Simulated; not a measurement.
Species: Fr49+. Configuration: [Kr] 4d2 (the NIST ground configuration). Calculated with a radial shooting solver on a logarithmic mesh with Libxc functionals: Dirac Kohn-Sham, BLYP, spin-unpolarised, spherical densities, finite nucleus; open shells fill j = l - 1/2 first; Fermi nuclear charge, rms radius 5.6951 fm.

Normalised radial functions P(r) = r R(r) (large component), r in bohr:

```
   r/bohr * 4p1/2, o 4p3/2 (the largest magnitude, 2.09, reaches the edge; | marks zero, & curves that meet)
 0.001237                             o*
 0.001598                             o*
 0.002048                             o*
 0.002645                             o*
 0.003417                             |o*
 0.004378                             |o *
 0.005656                             | o*
 0.007306                             | o  *
 0.009362                             |   o *
  0.01209                             |    o  *
   0.0155                             |      o *
  0.02002                             |        o *
  0.02586                             |          o*
  0.03314                             |          *o
   0.0428                             |       * o
  0.05529                             | *   o
  0.07085                      *    o |
  0.09153              *   o          |
   0.1182            *o               |
   0.1515                o   *        |
   0.1957                             |o     *
   0.2528                             |                 o    *
    0.324                             |                         o*
   0.4185                             |                  *  o
   0.5406                             |       *  o
   0.6927                             | *o
   0.8948                             &
    1.156                             &
    1.481                             &
```

4p1/2: eigenvalue -3102.1 eV, 2 radial nodes at r = 0.0580, 0.175 bohr, <r> = 0.314 bohr, 90 % of the charge inside 0.451 bohr. 4p3/2: eigenvalue -2880.5 eV, 2 radial nodes at r = 0.0672, 0.193 bohr, <r> = 0.339 bohr, 90 % of the charge inside 0.483 bohr.

Time and hardware: the calculation behind this needed 0.14 s of wall time on one thread (processor not recorded).
